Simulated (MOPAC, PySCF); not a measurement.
C3H7N, SMILES `C=CCN`, neutral singlet in the gas phase. 

Cartesian coordinates (Å):
```xyz
11

C     -1.3096     0.3884    -0.5421
C     -0.7662    -0.5522     0.2163
C      0.6376    -0.5506     0.7458
N      1.4895     0.5684     0.4097
H     -0.7504     1.2671    -0.8474
H     -2.3341     0.3161    -0.8867
H     -1.3648    -1.4172     0.4987
H      0.5954    -0.6352     1.8388
H      1.1331    -1.4720     0.4156
H      1.5867     0.6515    -0.5950
H      1.0827     1.4356     0.7387
```
Charge 0, multiplicity 1.

All levels are single points at this geometry (PBE0-D3(BJ)/def2-TZVP); Pople sets use spherical d functions. Orbital energies aren't observables, and empty levels follow the basis.

AM1 in MOPAC gives HOMO (eV) = -10.08.

Estimate the HOMO (eV) from each of these levels: PBE0-D3(BJ)/def2-TZVP in PySCF; B3LYP/3-21G in PySCF; M06-2X/6-31G* in PySCF; PBE/6-31G* in PySCF; HF/3-21G in PySCF; HF/STO-3G in PySCF; PM3 in MOPAC; PM7 in MOPAC.


| level | HOMO (eV) |
|---|---|
| PBE0-D3(BJ)/def2-TZVP in PySCF | -7.05 |
| B3LYP/3-21G in PySCF | -5.91 |
| M06-2X/6-31G* in PySCF | -8.21 |
| PBE/6-31G* in PySCF | -5.10 |
| HF/3-21G in PySCF | -9.94 |
| HF/STO-3G in PySCF | -8.60 |
| PM3 in MOPAC | -9.60 |
| PM7 in MOPAC | -9.78 |
